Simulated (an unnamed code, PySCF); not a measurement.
C₂H₈BN, singlet, geometry from GFN2-xTB, with bond 10-6 at 1.4 times its length. Base run: CASSCF(2,3)/STO-3G run with PySCF.

Here is a job for PySCF.
```python
from pyscf import gto, scf, mcscf
import numpy

mol = gto.M(
    atom='''
B     0.230097   -1.159013   -0.985306
H    -0.463905   -1.259657   -1.924172
H     1.095577   -1.922119   -0.780737
N     0.024108   -0.121434   -0.103234
C     0.813512    0.104311    1.085684
C    -1.008595    0.878335   -0.250311
H     1.295528    1.087190    1.047200
H     0.181189    0.073310    1.979596
H     1.580918   -0.659632    1.172132
H    -1.952967    0.860047    0.957817
H    -0.568808    1.879153   -0.319758
H    -1.586094    0.685704   -1.149968
''',
    basis='sto-3g',
    charge=0,
    spin=0,
    verbose=3,
)

mf = scf.RHF(mol)
mf.kernel()
mc = mcscf.CASSCF(mf, 3, 2)
mc.fix_spin_(ss=0.0)
mc.kernel()
occ = numpy.linalg.eigvalsh(mc.fcisolver.make_rdm1(mc.ci, mc.ncas, mc.nelecas))[::-1]
ss = mc.fcisolver.spin_square(mc.ci, mc.ncas, mc.nelecas)[0]
print('natural occupations', occ.round(4), ' <S^2>', round(ss, 4))
```

Programs used: unnamed code, PySCF; a row that names a program was run with it.

Each row names what was changed in the base input (with any setting that the change needs).

```csv
change,ΔE vs base (kcal/mol),natural occupations,<S^2> of the state,outcome
base,0.000,1.91 0.09 0.00,0.00,converged
"code = unnamed; correction = SC-NEVPT2, all electrons",-117.2,-,-,converged
fix_spin_ = off,0.000,1.91 0.09 0.00,0.00,converged
solver = newton,-,-,-,not converged
"active space = 8 electrons, 6 orbitals",-8.34,2.00 2.00 1.98 1.91 0.09 0.03,0.00,converged
state_average = 2 states,20.12,-,-,converged
orbitals = fixed (CASCI),20.34,1.99 0.01 0.00,0.00,converged
start = MP2 natural orbitals,-0.078,1.91 0.09 0.00,0.00,converged
code = unnamed,-0.062,-,-,converged
conv_tol = 1e-5,0.000,1.91 0.09 0.00,0.00,converged
correction = SC-NEVPT2,-116.8,1.91 0.09 0.00,0.00,converged
```

Active orbitals are taken around the Fermi level unless the row says otherwise; CASSCF can end in different local minima, and two programs can end on different orbitals. State-averaged rows give the lowest state.
